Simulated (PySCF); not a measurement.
(3S)-3-methyloxolane (C5H10O), SMILES C[C@H]1CCOC1.

Geometry: r2SCAN-D4/def2-SVP. One conformer was computed; it need not be the lowest.

Vertical ionisation energy (IE) and electron affinity (EA) in eV. Rows of orbital energies are one-electron estimates. Where ΔSCF, EOM or ADC give a negative EA the extra electron is unbound and the value depends on the basis.

```json
[
 {"level": "−ε(HOMO), −ε(LUMO), B3LYP/def2-TZVP (PySCF)", "IE": "6.81", "EA": "-0.77"},
 {"level": "−ε(HOMO), −ε(LUMO), PBE/def2-TZVP (PySCF)", "IE": "5.46", "EA": "-0.31"}
]
```
